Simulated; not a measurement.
The numbers below are computed, except where a source is named.
Species: Es IV. Configuration: [Rn] 5f10.

Level of theory: Dirac Kohn-Sham, BLYP, spin-unpolarised, spherical densities, finite nucleus; open shells fill j = l - 1/2 first; Fermi nuclear charge, rms radius 5.85 fm (estimated from 0.836 A^(1/3) + 0.57 fm) (a radial shooting solver on a logarithmic mesh with Libxc functionals).

Energy parts (Ry):
| part | energy |
|---|---|
| total | -67938.9554 |
| kinetic | 86830.0743 |
| electron-nucleus | -178538.0439 |
| Hartree | 24870.0079 |
| exchange-correlation | -1100.9937 |

Orbitals (lengths in bohr, moments of r in powers of bohr; <r^-3> diverges for s and p1/2):
| orbital | occ. | eigenvalue (Ry) | <r^4> | <r> | <1/r> | <r^-3> |
|---|---|---|---|---|---|---|
| 1s1/2 | 2 | -10188.90 | 1.315e-07 | 0.01220 | 140.6 | - |
| 2s1/2 | 2 | -1959.804 | 0.00001713 | 0.05032 | 36.19 | - |
| 2p1/2 | 2 | -1897.637 | 9.520e-06 | 0.04024 | 36.24 | - |
| 2p3/2 | 4 | -1489.706 | 0.00002059 | 0.05148 | 24.83 | 46290 |
| 3s1/2 | 2 | -507.5960 | 0.0006080 | 0.1315 | 13.04 | - |
| 3p1/2 | 2 | -478.5232 | 0.0005067 | 0.1229 | 12.97 | - |
| 3p3/2 | 4 | -382.7404 | 0.0008866 | 0.1430 | 9.941 | 11860 |
| 3d3/2 | 4 | -336.7812 | 0.0005500 | 0.1227 | 9.845 | 2127 |
| 3d5/2 | 6 | -318.2323 | 0.0006420 | 0.1285 | 9.284 | 1562 |
| 4s1/2 | 2 | -136.1800 | 0.01190 | 0.2839 | 5.598 | - |
| 4p1/2 | 2 | -122.6452 | 0.01185 | 0.2808 | 5.494 | - |
| 4p3/2 | 4 | -96.76264 | 0.01948 | 0.3193 | 4.455 | 3260 |
| 4d3/2 | 4 | -75.31704 | 0.01957 | 0.3133 | 4.282 | 557.6 |
| 4d5/2 | 6 | -70.69607 | 0.02231 | 0.3243 | 4.084 | 397.4 |
| 4f5/2 | 6 | -42.43548 | 0.02106 | 0.3076 | 3.843 | 102.5 |
| 4f7/2 | 8 | -41.16033 | 0.02241 | 0.3129 | 3.769 | 94.95 |
| 5s1/2 | 2 | -32.78588 | 0.1958 | 0.5785 | 2.538 | - |
| 5p1/2 | 2 | -27.21648 | 0.2265 | 0.5961 | 2.428 | - |
| 5p3/2 | 4 | -20.56324 | 0.3771 | 0.6770 | 2.030 | 833.1 |
| 5d3/2 | 4 | -12.38930 | 0.5852 | 0.7416 | 1.812 | 121.9 |
| 5d5/2 | 6 | -11.40070 | 0.6795 | 0.7693 | 1.733 | 85.17 |
| 5f5/2 | 6 | -2.51625 | 4.073 | 1.082 | 1.228 | 11.83 |
| 5f7/2 | 4 | -2.37660 | 4.680 | 1.115 | 1.193 | 10.61 |
| 6s1/2 | 2 | -6.32813 | 4.605 | 1.267 | 1.064 | - |
| 6p1/2 | 2 | -4.64938 | 7.185 | 1.401 | 0.9498 | - |
| 6p3/2 | 4 | -3.56877 | 13.82 | 1.648 | 0.7824 | 127.1 |

The highest occupied level is 5f7/2 at -32.335 eV. The electron density at the nucleus is 1.121e+07 e/bohr^3. The density falls to 0.001 e/bohr^3 at r = 3.37 bohr. For comparison, the ionisation energy in NIST's Atomic Spectra Database is 38.8 eV (semi-empirical). In exact Kohn-Sham theory the highest level is minus the ionisation energy, but local and semilocal functionals leave it too shallow, through self-interaction and a potential that decays too fast; potentials with the right tail come closer.

Beside tabulated values, note that spin-unpolarised runs miss the spin-polarisation part of the exchange energy of open shells.

The calculation behind this took 0.26 s (wall time) on one thread of Arm Neoverse N1. The host was shared with other jobs.
